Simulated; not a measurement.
Reaction (formal exchange of groups at the Sn–C bond): `[SnH3][CH2][SnH3]` + `C=C=C(N)F` → `C=C=[C](F)[SnH3]` + `N[CH2][SnH3]`

Gas-phase electronic energies from the program, PBE0-D4/def2-TZVP geometries. CCSD(T)/CBS adds triple-zeta CCSD(T) − MP2 to the extrapolated MP2 energy (def2 sets, frozen cores). Functionals use def2-TZVPP. B3LYP here is the variant with VWN-RPA as its local correlation; programs differ in this. def2 core potentials past Kr. For Sn outer-core shells are correlated without core-valence functions, which leaves a few kJ/mol of doubt a bond. Each species was taken in one conformer, which may not be the lowest.

`[SnH3][CH2][SnH3]`:

Cartesian coordinates in Å:
```
Sn -1.122 1.299 0.622
C 0.736 0.493 -0.071
Sn 0.695 -1.586 -0.580
H -0.949 2.959 0.993
H -1.620 0.458 2.024
H -2.311 1.116 -0.593
H 1.488 0.643 0.706
H 1.050 1.058 -0.952
H -0.446 -1.845 -1.826
H 0.242 -2.499 0.792
H 2.237 -2.098 -1.113
```

`C=C=C(N)F`:

Cartesian coordinates in Å:
```
C 1.192 0.322 1.418
C 0.568 0.111 0.296
C -0.096 -0.026 -0.820
N -1.462 -0.145 -0.999
F 0.544 -0.007 -2.001
H 1.677 -0.484 1.965
H 1.263 1.316 1.857
H -1.717 -0.926 -1.590
H -1.968 -0.161 -0.127
```

`C=C=[C](F)[SnH3]`:

Cartesian coordinates in Å:
```
C 0.225 -0.387 2.259
C 0.534 0.022 1.063
C 0.752 0.393 -0.164
F 1.907 1.018 -0.508
Sn -0.642 0.078 -1.757
H -0.295 0.260 2.960
H 0.485 -1.385 2.600
H -1.071 1.591 -2.416
H -1.995 -0.705 -1.087
H 0.100 -0.886 -2.951
```

`N[CH2][SnH3]`:

```xyz
10

N     0.894   -1.298   -0.269
C     0.281   -0.385    0.683
Sn   -0.945    1.037   -0.378
H     1.540   -0.813   -0.878
H     1.419   -2.023    0.204
H    -0.395   -0.947    1.332
H     0.980    0.157    1.335
H    -0.025    1.669   -1.677
H    -1.410    2.326    0.647
H    -2.340    0.276   -0.999
```

| level | ΔE (kJ/mol) | difference from CCSD(T)/CBS |
| --- | --- | --- |
| PBE-D4 | 54.0 | -0.9 |
| r2SCAN-D4 | 58.5 | 3.6 |
| PBE0-D4 | 58.3 | 3.4 |
| B3LYP-D4 | 51.2 | -3.7 |
| ωB97X-V | 53.8 | -1.1 |
| ωB97M-V | 54.6 | -0.3 |
| B2PLYP | 53.3 | -1.6 |
| PBE | 53.5 | -1.4 |
| r2SCAN | 58.4 | 3.5 |
| PBE0 | 57.8 | 2.9 |
| B3LYP | 50.4 | -4.5 |
| HF/def2-TZVPP | 55.0 | 0.1 |
| MP2/def2-TZVPP | 60.2 | 5.3 |
| SCS-MP2/def2-TZVPP | 55.5 | 0.6 |
| CCSD/def2-TZVPP | 54.9 | 0.0 |
| CCSD(T)/def2-TZVPP | 55.1 | 0.2 |
| HF/def2-QZVPP | 54.7 | -0.2 |
| MP2/def2-QZVPP | 60.0 | 5.1 |
| SCS-MP2/def2-QZVPP | 55.3 | 0.4 |
| HF/CBS(def2) | 54.6 | -0.3 |
| MP2/CBS(def2) | 60.0 | 5.1 |
| CCSD/CBS(def2) | 54.7 | -0.2 |
| CCSD(T)/CBS | 54.9 | 0 |

Largest T1 diagnostic among the species: 0.014.

From PBE to PBE0 (25 % exact exchange), in def2-TZVPP and without D4, ΔE moves by +4.4 kJ/mol.

CCSD(T)/CBS has its own doubt, a few kJ/mol and more with outer-core shells, so smaller differences from it don't rank the levels.

Wall-clock times of runs on species here (9 to 11 atoms): PBE-D4/def2-TZVPP single point (4 runs), 1.1 to 8 s each; B3LYP-D4/def2-TZVPP single point (4 runs), 2.4 to 14 s each; wB97X-V/def2-TZVPP single point (4 runs), 2.8 to 18 s each; wB97M-V/def2-TZVPP single point (4 runs), 4 to 26 s each; PBE0-D4/def2-TZVP relaxation (4 runs), 22 to 55 s each; PBE0-D4/def2-TZVP vibrational analysis (3 runs), 2 to 6.9 min each. They ran on 2 to 4 threads of various AMD EPYC, Arm Neoverse and Intel Xeon processors. The hosts were shared, so the times are rough. The program was a development build.
